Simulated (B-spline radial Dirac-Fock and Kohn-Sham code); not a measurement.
Energy-loss ionisation edge N3 (4p3/2) of Md

System: the Md atom in the configuration [Rn] 5f13 7s2. The computed values come from a radial B-spline solver: the first Born approximation with generalised oscillator strengths from a Dirac-Hartree-Slater potential (longitudinal and transverse terms; continuum final states only, so no white lines or fine structure). The edge is taken at 1403.4 eV (orbital energy of the model).

Partial cross sections σ(β, Δ) in barn, integrated over a window Δ above the edge and up to the collection semi-angle β, for parallel illumination:

```
E₀ (kV)  β (mrad)  Δ = 25 eV  Δ = 50 eV  Δ = 100 eV  Δ = 200 eV  Δ = 300 eV
     60         5       4.14       7.73        14.2        24.9        33.2
     60        10       13.8       26.0        48.0        84.8         114
     60        20       35.4       67.0         125         225         307
     80        20       37.4       71.1         133         241         330
    100         5       6.63       12.4        22.7        39.9        53.5
    100        10       18.7       35.2        65.2         116         157
    100        50       66.0        129         250         474         667
    100       100       80.6        159         315         634         926
    120       100       74.0        146         289         584         856
    200         5       11.5       21.5        39.7        70.6        95.3
    200        10       23.9       45.1        84.3         152         209
    200       100       59.2        116         230         467         687
    300        10       26.3       49.8        93.6         170         235
    300        20          ?          ?           ?           ?           ?
```

Question: Give the row for 300 kV and 20 mrad.

Answer: 37.7 b for 25 eV, 72.6 b for 50 eV, 139 b for 100 eV, 257 b for 200 eV, 359 b for 300 eV.
